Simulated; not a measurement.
Ligand exchange: C2H7BrSi + AuOH → C2H8OSi + AuBr

Species: C2H7BrSi `CC[SiH2]Br`, singlet; AuOH `[OH][Au]`, singlet; C2H8OSi `CC[SiH2]O`, singlet; AuBr (bromogold), singlet. The partners trade Br for OH: Si–Br and Au–OH bonds give way to Si–OH and Au–Br.

Shapes, held fixed at every level: PBE0-D4/def2-TZVP. Flexible molecules stand in one conformer, not always the lowest. Programs: an electronic-structure code. The zero-point and thermal change to 298 K, harmonic and unscaled (PBE0-D4/def2-TZVP), is +2.7 kJ/mol.

```
                level                    kind  ΔH(298 K) (kJ/mol)  less CCSD(T)/def2-TZVPP core time (sum over the molecules)
    PBE-D4/def2-TZVPP                     GGA              -132.5                    +22.0                               26 s
 r2SCAN-D4/def2-TZVPP                meta-GGA              -143.5                    +11.0                               48 s
r2SCAN0-D4/def2-TZVPP           global hybrid              -161.6                     -7.1                               47 s
   wB97X-V/def2-TZVPP  range-separated hybrid              -157.4                     -2.9                               74 s
    B2PLYP/def2-TZVPP           double hybrid              -154.0                     +0.5                               54 s
         MP2/def2-SVP     perturbation theory              -147.5                     +7.0                                  –
        CCSD/def2-SVP   coupled cluster or CI              -153.0                     +1.5                                  –
   CCSD(T)/def2-TZVPP   coupled cluster or CI              -154.5                      0.0                             17 min
```

The highest level, CCSD(T)/def2-TZVPP, gives ΔH(298 K) = -154.5 kJ/mol; the levels span -161.6 to -132.5. The column of differences is taken from that level and isn't an error. No measured value is set beside it here. T1 is large for AuOH (0.030), AuBr (0.022), so single-reference values are less sure there. For atoms past krypton def2 sets carry core potentials with scalar relativity. Relativity is left out for Br. Outer-core shells of Au, Br are correlated in most correlated rows, in sets that cover them unevenly. Core time is wall time times threads, on shared x86 and Arm servers, and rough.

Timing: 32 timed runs behind this (inputs of 2 to 12 atoms) needed 0.65 s to 1.9 min of wall time each (median 2.4 s), on 2 to 4 threads of Intel Xeon Platinum 8581C (where recorded). Among them: PBE-D4/def2-TZVPP single point (4 runs), 0.65 to 2.1 s each; CCSD(T)/def2-SVP single point (4 runs), 1.1 to 4.5 s each; r2SCAN0-D4/def2-TZVPP single point (4 runs), 1.2 to 3.7 s each; wB97X-V/def2-TZVPP single point (4 runs), 1.9 to 5.5 s each; CCSD(T)/def2-TZVPP single point (4 runs), 4.1 to 94 s each; PBE0-D4/def2-TZVP vibrational analysis (4 runs), 13 s to 1.9 min each. Each time covers all that its run computed. Some hosts were shared with other jobs. The program was a development build.
